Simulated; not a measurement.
C₇H₈Cl₂Pt⁻, that is Pt(nbd)Cl2 with one electron more. Total charge -1; doublet. Geometry PBE-D4/def2-SVP, that of the neutral singlet; atoms count from 1.

```xyz
18

Pt    0.7515    1.2895   -0.9479
C     1.1480   -0.7251   -0.2777
C     1.0884    0.1363    0.8470
C    -0.3843    0.1127    1.3258
C    -0.7846   -1.3462    0.9896
C    -0.2889   -1.2679   -0.4766
C    -0.9966    0.0211   -0.9628
C    -1.0561    0.8826    0.1619
H     2.0544   -1.1450   -0.7362
H     1.9398    0.5145    1.4304
H    -0.5754    0.4965    2.3421
H    -0.2337   -2.0968    1.5936
H    -1.8771   -1.5249    1.0686
H    -0.3921   -2.1566   -1.1218
H    -1.5718    0.1168   -1.8946
H    -1.6865    1.7763    0.2721
Cl   -0.0833    2.9855   -2.2908
Cl    2.9481    1.9307   -1.3227
```

In the def2 sets Pt takes a core potential; there is no spin–orbit coupling. The highest occupied level of the charge -1 doublet lies above zero (up to 0.99 eV). By energy differences its removal costs 0.60 eV (vertical, to the charge 0 singlet, at PBE0-D4/def2-TZVP); self-interaction error and the lack of diffuse functions both raise the level.

Estimate the Mulliken populations from the PBE0/def2-TZVP orbitals of the program.


```csv
atom,charge (e),spin (α − β),d electrons
Pt1,0.57,0.21,8.23
C2,-0.30,0.21,–
C3,-0.30,0.21,–
C4,0.11,-0.02,–
C5,-0.19,0.06,–
C6,0.11,-0.02,–
C7,-0.30,0.21,–
C8,-0.30,0.21,–
H9,0.11,-0.01,–
H10,0.11,-0.01,–
H11,0.07,0.00,–
H12,0.06,0.00,–
H13,0.06,0.00,–
H14,0.07,0.00,–
H15,0.11,-0.01,–
H16,0.11,-0.01,–
Cl17,-0.54,0.01,–
Cl18,-0.54,0.01,–
```
Mulliken values and Mayer orders depend strongly on the basis.

Where does the spin sit?

Summed by element: Pt 0.21, C 0.84, H -0.06, Cl 0.01, of 1 unpaired in all. Largest on single atoms: Pt1 0.21, C3 0.21, C7 0.21.

And the Mayer bond orders between bonded heavy atoms (over 0.3)?

Pt1–C2 0.56 (2.16 Å); Pt1–C3 0.56 (2.16 Å); Pt1–C7 0.56 (2.16 Å); Pt1–C8 0.56 (2.16 Å); Pt1–Cl17 0.69 (2.32 Å); Pt1–Cl18 0.69 (2.32 Å); C2–C3 1.19 (1.42 Å); C2–C6 0.95 (1.55 Å); C3–C4 0.95 (1.55 Å); C4–C5 0.98 (1.55 Å); C4–C8 0.95 (1.55 Å); C5–C6 0.98 (1.55 Å); C6–C7 0.95 (1.55 Å); C7–C8 1.19 (1.42 Å).
